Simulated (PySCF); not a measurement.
$^{17}$O chemical shifts

- shielding tensors at PBE0/pcSseg-1 (GIAO)
- GFN2-xTB geometry
- run in PySCF 2.14.0 with density-fitted response routines
- isolated molecule, one averaged value for each set of equivalent atoms, one computed conformer, non-relativistic

Shieldings were converted by a linear fit to measured shifts: $^{17}$O (scatter 10.7 ppm rms, 12.2 ppm with the 3 outliers that the fit left out vs liquid water, solution or neat liquid). A few per cent of atoms miss by over 2 rms, more outside the fitted compound classes.

(1) Give the $^{17}$O shifts of `C[P@](=O)(O)c1ccccc1F`.

(2) Match the shifts 784.9, 256.8, 170.9, 112.8, -0.4 ppm to `C=NC1=C(C)CS(=O)(=O)C1`, `O[Si@@H]1C[SiH2][C@H](F)C1`, `O=C([SiH3])/C=C\Cl`, `c1coc([SiH]2CC2)c1`, `O=C=Nc1cccc(F)c1`.

Answers

(1) 
| compound | environment | δ (ppm) |
| --- | --- | --- |
| [CH3:1][P@:2](=[O:3])([OH:4])[c:5]1[cH:6][cH:7][cH:8][cH:9][c:10]1[F:11] | O3: P=O oxygen | 92.0 |
| [CH3:1][P@:2](=[O:3])([OH:4])[c:5]1[cH:6][cH:7][cH:8][cH:9][c:10]1[F:11] | O4: oxygen bonded to P, H | 70.4 |

(2) 784.9: O=C([SiH3])/C=C\Cl (carbonyl oxygen); 256.8: c1coc([SiH]2CC2)c1 (aromatic ring oxygen); 170.9: C=NC1=C(C)CS(=O)(=O)C1 (S=O oxygen); 112.8: O=C=Nc1cccc(F)c1 (carbonyl oxygen); -0.4: O[Si@@H]1C[SiH2][C@H](F)C1 (oxygen bonded to Si, H).

Run times: 6 timed runs behind this (PBE0/pcSseg-1 NMR shielding; inputs of 11 to 19 atoms) needed 31 to 59 s of wall time each (median 49 s), on one thread of various Arm Neoverse and Intel Xeon processors (where recorded). Some hosts were shared with other jobs, which can slow a run.
